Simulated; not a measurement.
`[SiH3][SiH2][SiH]1[CH2][AlH]1` + `O=CO` → `O=CO[SiH2][SiH3]` + `[CH2]1[AlH][SiH2]1`  (cleavage of the Si–Si bond)

Gas-phase electronic energies from the program, PBE0-D4/def2-TZVP geometries. CBS: MP2 limit from def2 TZ/QZ plus the TZ coupled-cluster correction, frozen cores. This one scheme is used for every species. DFT in def2-TZVPP. B3LYP here is the variant with VWN-RPA as its local correlation; programs differ in this. Each species was taken in one conformer, which may not be the lowest.

Is it downhill or uphill in electronic energy at CCSD(T)/CBS, and by how much? (Best estimate.)

Computed: Downhill: ΔE = -12.6 kcal/mol.

What do these levels give: PBE-D4, r2SCAN-D4, PBE0-D4, ωB97X-V, B2PLYP, PBE, PBE0, B3LYP, SCS-MP2/def2-TZVPP, HF/def2-QZVPP, SCS-MP2/def2-QZVPP, MP2/CBS(def2)? (Estimate.)

The calculation gave: PBE-D4 -7.1, r2SCAN-D4 -10.9, PBE0-D4 -8.3, ωB97X-V -13.1, B2PLYP -13.7, PBE -7.4, PBE0 -8.7, B3LYP -13.3, SCS-MP2/def2-TZVPP -14.6, HF/def2-QZVPP -18.8, SCS-MP2/def2-QZVPP -14.7, MP2/CBS(def2) -13.1 kcal/mol.

Largest T1 diagnostic among the species: 0.016.

In def2-TZVPP, CCSD(T) changes the Hartree–Fock value by +5.9 kcal/mol (the triples alone add +0.9 kcal/mol) and MP2 changes it by +5.4 kcal/mol. From PBE to PBE0 (25 % exact exchange), in def2-TZVPP and without D4, ΔE moves by −1.2 kcal/mol.

Wall-clock times of runs on species here (5 to 14 atoms): PBE-D4/def2-TZVPP single point (4 runs), 1.4 to 3.2 s each on 2 to 4 threads; CCSD(T)/def2-QZVPP single point, 8 min on 2 threads. They ran on various AMD EPYC and Arm Neoverse processors. The hosts were shared, so the times are rough. The program was a development build.
